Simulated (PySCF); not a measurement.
## Si3GeH12N2O

Si3GeH12N2O is a molecule, neutral, singlet. The structure, one conformer, was relaxed in the gas phase by PBE0-D3(BJ)/def2-SVP. No frequency run checks that it is a minimum.

SMILES: [OH][Ge]([SiH3])([NH][SiH3])[NH][SiH3]

| atom | x (Å) | y (Å) | z (Å) |
| --- | --- | --- | --- |
| Ge1 | 0.079 | 0.369 | -0.883 |
| Si2 | -0.835 | -1.270 | -2.347 |
| N3 | -1.157 | 1.155 | 0.210 |
| Si4 | -0.852 | 1.558 | 1.880 |
| N5 | 1.363 | -0.218 | 0.292 |
| Si6 | 1.326 | -1.643 | 1.288 |
| O7 | 0.894 | 1.597 | -1.891 |
| H8 | -1.265 | -2.455 | -1.545 |
| H9 | -2.022 | -0.699 | -3.053 |
| H10 | 0.191 | -1.687 | -3.347 |
| H11 | -2.083 | 1.342 | -0.159 |
| H12 | -2.059 | 2.296 | 2.367 |
| H13 | 0.343 | 2.443 | 2.038 |
| H14 | -0.651 | 0.364 | 2.758 |
| H15 | 2.264 | 0.224 | 0.124 |
| H16 | -0.090 | -2.118 | 1.304 |
| H17 | 2.191 | -2.748 | 0.761 |
| H18 | 1.775 | -1.354 | 2.686 |
| H19 | 0.808 | 2.472 | -1.496 |

Shieldings: GIAO PBE0/pcSseg-1. Shifts are against computed references at the same level: H TMS (σ 31.27 ppm), Si TMS (σ 352.0 ppm). Core levels by delta-SCF with SCAN, pcX-2 on the ionised atom and pcseg-1 elsewhere, spin-free X2C (2p3/2 is the spin-free 2p value less a third of a first-order spin-orbit splitting); from the vacuum level, for chosen atoms.

Question: Give the NMR and core-level values of the distinct atoms.

Answer: 
```json
{"atoms": "Ge1", "bonded to": "2 N + 1 O + 1 Si", "σ (ppm)": "1274.7", "δ (ppm)": "-", "core level (eV)": "-"}
{"atoms": "Si2", "bonded to": "1 Ge + 3 H", "σ (ppm)": "459.5", "δ (ppm)": "-107.5", "core level (eV)": "2p3/2 106.69"}
{"atoms": "N3", "bonded to": "1 Ge + 1 Si + 1 H", "σ (ppm)": "232.5", "δ (ppm)": "-", "core level (eV)": "1s 403.84"}
{"atoms": "Si4", "bonded to": "1 N + 3 H", "σ (ppm)": "408.8", "δ (ppm)": "-56.8", "core level (eV)": "2p3/2 106.77"}
{"atoms": "N5", "bonded to": "1 Ge + 1 Si + 1 H", "σ (ppm)": "241.9", "δ (ppm)": "-", "core level (eV)": "1s 403.84"}
{"atoms": "Si6", "bonded to": "1 N + 3 H", "σ (ppm)": "406.3", "δ (ppm)": "-54.3", "core level (eV)": "-"}
{"atoms": "O7", "bonded to": "1 Ge + 1 H", "σ (ppm)": "267.7", "δ (ppm)": "-", "core level (eV)": "1s 537.60"}
{"atoms": "H8 H9 H10", "bonded to": "1 Si", "σ (ppm)": "27.66", "δ (ppm)": "3.61", "core level (eV)": "-"}
{"atoms": "H11", "bonded to": "1 N", "σ (ppm)": "30.86", "δ (ppm)": "0.41", "core level (eV)": "-"}
{"atoms": "H12 H13 H14", "bonded to": "1 Si", "σ (ppm)": "26.61", "δ (ppm)": "4.66", "core level (eV)": "-"}
{"atoms": "H15", "bonded to": "1 N", "σ (ppm)": "31.57", "δ (ppm)": "-0.31", "core level (eV)": "-"}
{"atoms": "H16 H17 H18", "bonded to": "1 Si", "σ (ppm)": "26.54", "δ (ppm)": "4.73", "core level (eV)": "-"}
{"atoms": "H19", "bonded to": "1 O", "σ (ppm)": "30.46", "δ (ppm)": "0.81", "core level (eV)": "-"}
```

Values are those of this one static structure, with the three H of a rotating XH3 group averaged; atoms that internal rotation interchanges would show their mean in an NMR spectrum.

Question: By CAM-B3LYP/def2-SVPD (TDDFT singlets, Tamm-Dancoff triplets, ionisation by delta-SCF), where does absorption start, and what does vertical ionisation take?

Answer: The lowest singlet lies at 6.20 eV (f 0.051), the strongest of the first 6 at 6.83 eV (f 0.052), the lowest triplet at 5.76 eV; vertical ionisation takes 9.08 eV.

Shieldings and excitations lack spin-orbit coupling, which matters at and next to atoms heavier than Zn.

The 3 runs behind this took 7.6 min in all, one thread each of Arm Neoverse V2 on a shared host, launched as `OMP_NUM_THREADS=1 python cluster_run.py task.json out`.
